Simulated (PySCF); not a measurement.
# Spectroscopy problems

- σ from GIAO-PBE0/pcSseg-1
- coordinates at the GFN2-xTB level
- run in PySCF
- in vacuum, non-relativistic Hamiltonian, single conformer, fast rotation and ring inversion assumed for equivalent nuclei

Chemical shifts δ = σref − σ; 1H, 13C against TMS, all at this level. Splittings of carbon signals by F and P are missing where no couplings were computed. Where no couplings were computed, multiplicities follow the n + 1 count of equivalent neighbours, and m marks all less simple cases (inequivalent or close neighbours, rings, F or P nearby). Shifts are as computed. Against solution values, carbons near 30 ppm lie about +3 ppm off and those near 130 ppm about +5 ppm. Of 1211 compounds with measured shifts, 218 miss one by over three times the rms of a fit or turn the order of signals round; such compounds aren't used in these exercises.

Question: C6H5F3O. 1H NMR (400 MHz, computed): δ 5.94 (m, 1H), 5.91 (m, 1H), 2.81 (m, 1H), 2.40 (m, 1H), 1.95 (m, 1H). 13C{1H} NMR (computed): δ 196.5 (C), 144.2 (C), 126.0 (C), 110.6 (CH2), 25.0 (CH), 17.5 (CH2). What is it?

Answer: SMILES C=C1C[C@H]1C(=O)C(F)(F)F. The formula gives 3 degrees of unsaturation (1 ring in the answer). 6 carbon signals for 6 carbons: no two carbons are equivalent. Carbon types of the structure: 3 × C, 1 × CH, 2 × CH2, which accounts for all hydrogens. δC 196.5: ketone carbonyl carbon; the double bond to the heteroatom, with no lone-pair donor beside it, deshields it most. δC 144.2: fully substituted alkene carbon; an sp2 carbon of a C=C bond. δC 126.0: CF3 carbon; 3 electronegative neighbours deshield it. δC 110.6: terminal =CH2 carbon; the olefinic region.

The shifts were computed for this structure.

Question: C6H5F3O. 1H NMR (300 MHz, computed): δ 2.70 (q, 2H), 1.38 (t, 3H). 13C{1H} NMR (computed): δ 172.4, 125.9, 117.5, 82.5, 16.0, 15.3. Give a structure.

Answer: SMILES CCC#CC(=O)C(F)(F)F. The formula gives 3 degrees of unsaturation (no ring in the answer). 6 carbon signals for 6 carbons: no two carbons are equivalent. Carbon types of the structure: 4 × C, 1 × CH2, 1 × CH3, which accounts for all hydrogens. δC 172.4: carbonyl carbon of an ynone. δC 125.9: CF3 carbon; 3 electronegative neighbours deshield it. δC 117.5, 82.5: alkyne carbon. δC 15.3: methyl carbon; a saturated carbon with 1 carbon neighbour and no heteroatom attached.

This is the structure that produced the data.

Of two timed runs behind this (PBE0/pcSseg-1 NMR shielding; inputs of 15 atoms), the shorter needed 57 s of wall time and the longer 76 s, on one thread of Intel Xeon at 2.7 GHz (where recorded). Some hosts were shared with other jobs, which can slow a run.
